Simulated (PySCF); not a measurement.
Isomers C6H11N3Si:

A. SMILES C(=C)c1cn([SiH](C)C)nn1
B. SMILES C=Cc1cnn([SiH](C)C)n1
C. `CC(C)c1nnncc1[SiH3]`
D. SMILES C[Si](C)(C)c1nccnn1
E. `InChI=1S/C6H11N3Si/c1-4-6-7-5-8-9(6)10(2)3/h4-5,10H,1H2,2-3H3`

Spectrum 1. 1H NMR (400 MHz, computed): δ 9.12 (s, 1H), 4.56 (s, 3H), 2.82 (sept, 1H), 1.65 (d, 6H). 13C{1H} NMR (computed): δ 177.0 (C), 159.8 (CH), 123.9 (C), 42.2 (CH), 24.6 (CH3).

Spectrum 2. 1H NMR (400 MHz, computed): δ 7.97 (s, 1H), 7.37 (m, 1H), 6.02 (m, 1H), 5.64 (m, 1H), 5.54 (sept, 1H), 0.62 (d, 6H). 13C{1H} NMR (computed): δ 153.0 (C), 137.2 (CH), 129.9 (CH), 119.4 (CH2), -1.1 (CH3).

Spectrum 3. 1H NMR (400 MHz, computed): δ 7.60 (s, 1H), 6.94 (m, 1H), 6.89 (m, 1H), 5.71 (m, 1H), 5.56 (sept, 1H), 0.58 (d, 6H). 13C{1H} NMR (computed): δ 154.3 (C), 140.5 (CH), 132.6 (CH), 124.3 (CH2), -1.3 (CH3).

Spectrum 4. 1H NMR (400 MHz, computed): δ 7.99 (s, 1H), 7.22 (m, 1H), 6.83 (m, 1H), 5.92 (m, 1H), 5.53 (sept, 1H), 0.56 (d, 6H). 13C{1H} NMR (computed): δ 164.9 (C), 158.0 (CH), 129.7 (CH2), 128.8 (CH), -1.3 (CH3).

Spectrum 5. 1H NMR (400 MHz, computed): δ 9.52 (d, 1H), 8.68 (d, 1H), 0.46 (s, 9H). 13C{1H} NMR (computed): δ 185.0 (C), 155.8 (CH), 151.7 (CH), -1.3 (CH3).

- structure optimised with GFN2-xTB
- PBE0/pcSseg-1 with gauge-including orbitals
- program: PySCF 2.14
- a single conformation, non-relativistic, equivalent nuclei averaged, in vacuum

References, each an isolated molecule treated in the same way: 1H (31.72 ppm), 13C (186.93 ppm) vs TMS. Where no couplings were computed, multiplicities follow the n + 1 count of equivalent neighbours, and m marks all less simple cases (inequivalent or close neighbours, rings, F or P nearby). Shifts are as computed. Against solution values, carbons near 30 ppm lie about +3 ppm off and those near 130 ppm about +5 ppm. Of 1211 compounds with measured shifts, 218 miss one by over three times the rms of a fit or turn the order of signals round; such compounds aren't used in these exercises.

Question: Match each spectrum to its structure.

Answer: 1–C, 2–A, 3–B, 4–E, 5–D.

- Spectrum 1 (C): 5 13C signals; δC 159.8 is an aromatic CH next to a ring nitrogen; δC 42.2 is an sp3 CH on an aromatic ring.
- Spectrum 2 (A): 5 13C signals; δC 137.2 is an alkene CH; δC 119.4 is a terminal =CH2 carbon.
- Spectrum 3 (B): 5 13C signals; δC 140.5 is an aromatic CH next to a ring nitrogen; δC 132.6 is an alkene CH.
- Spectrum 4 (E): 5 13C signals; δC 129.7 is a terminal =CH2 carbon; δC 128.8 is an alkene CH.
- Spectrum 5 (D): 4 13C signals; δC 155.8 is an aromatic CH next to a ring nitrogen; δC 151.7 is an aromatic CH next to a ring nitrogen.

Time and hardware: 5 timed runs behind this (PBE0/pcSseg-1 NMR shielding; inputs of 21 atoms) took 42 s to 2.3 min of wall time each (median 64 s), on one thread of Arm Neoverse V1 or Arm Neoverse V2 (where recorded). Some hosts were shared, so the times are rough.
